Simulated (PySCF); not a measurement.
# The second ionisation energy along the halogens

Calculated with PySCF 2.14 from differences of total energies of unrestricted determinants, without spin-orbit coupling. Values in eV. The last column holds reference values (NIST; (s) semi-empirical, (t) theoretical, else measured). Unmarked ones compare directly (S terms, centres of terms, or small fine structure); those marked * lie between the lowest fine-structure levels and include a spin-orbit shift.

```csv
element,configurations,LDA,r2SCAN,MP2 (valence),SCS-MP2 (valence),CCSD (valence),CCSDT (valence),reference
"F (aug-cc-pVDZ, non-relativistic)",[He] 2s2 2p4 → [He] 2s2 2p3,35.292,35.102,34.244,34.249,34.259,34.281,34.950
"Cl (aug-cc-pV(D+d)Z, non-relativistic)",[Ne] 3s2 3p4 → [Ne] 3s2 3p3,23.949,23.756,23.053,23.076,23.074,23.096,23.771
"Br (aug-cc-pVDZ-PP with ECP10MDF, ECP)",[Ar] 3d10 4s2 4p4 → [Ar] 3d10 4s2 4p3,21.525,21.348,20.603,20.615,20.635,20.651,21.409
"I (aug-cc-pVDZ-PP with ECP28MDF, ECP)",[Kr] 4d10 5s2 5p4 → [Kr] 4d10 5s2 5p3,18.977,18.686,17.985,17.994,18.020,18.034,18.750
"At (aug-cc-pVDZ-PP with ECP60MDF, ECP)",[Xe] 4f14 5d10 6s2 6p4 → [Xe] 4f14 5d10 6s2 6p3,18.025,17.621,16.974,16.984,17.021,17.032,17.88 ± 0.02 (s) *
```

```tsv
method	elements	mean error (eV)	mean absolute error (eV)	largest error (eV)
LDA	4	0.216	0.216	0.342
r2SCAN	4	0.003	0.073	0.152
MP2 (valence)	4	-0.749	0.749	-0.806
SCS-MP2 (valence)	4	-0.737	0.737	-0.793
CCSD (valence)	4	-0.722	0.722	-0.773
CCSDT (valence)	4	-0.705	0.705	-0.758
```

For At a determinant mixes LS terms or the coupling is close to jj, so these rows are model values.

Errors include the incompleteness of the basis and the frozen core.

"Valence" correlates the outer s and p shells and, in groups 3 to 12 and the f block, the outer d or f shell, open or full, or the next shell where the ion has no valence electron left; the wider scheme adds the next inner shell.
